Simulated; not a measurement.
Initial-state core-level shifts of neutral astatine when its valence configuration changes from [Hg] 6p5. Method: Dirac Kohn-Sham, PBEsol, spin-unpolarised, spherical densities, finite nucleus; open shells fill j = l - 1/2 first; Fermi nuclear charge, rms radius 5.5391 fm; computed with a radial shooting solver on a logarithmic mesh with Libxc functionals. Shifts are changes of the shell-averaged eigenvalues in eV (positive: less bound); the change of the density at the nucleus, which sets a Mossbauer isomer shift, is in e/bohr^3, on a base of 3.499e+06.

| valence | 2s | 3s | 4s | 4p | density at nucleus |
|---|---|---|---|---|---|
| [Xe] 4f14 5d10 6s1 6p6 | -1.943 | -1.951 | -1.951 | -1.949 | -446.3 |
| [Xe] 4f13 5d10 6s2 6p6 | -24.430 | -26.856 | -23.051 | -22.231 | +439.3 |
| [Xe] 4f14 5d9.5 6s2 6p5.5 | -3.486 | -3.418 | -3.340 | -3.332 | +63.2 |
| [Xe] 4f14 5d10 6s1.5 6p5.5 | -0.981 | -0.985 | -0.985 | -0.984 | -219.7 |
| [Xe] 4f13.5 5d10 6s2 6p5.5 | -12.109 | -13.315 | -11.461 | -11.055 | +217.6 |

Cost: 6 timed runs behind this took 0.18 to 0.19 s of wall time each (median 0.18 s), on one thread (processor not recorded).
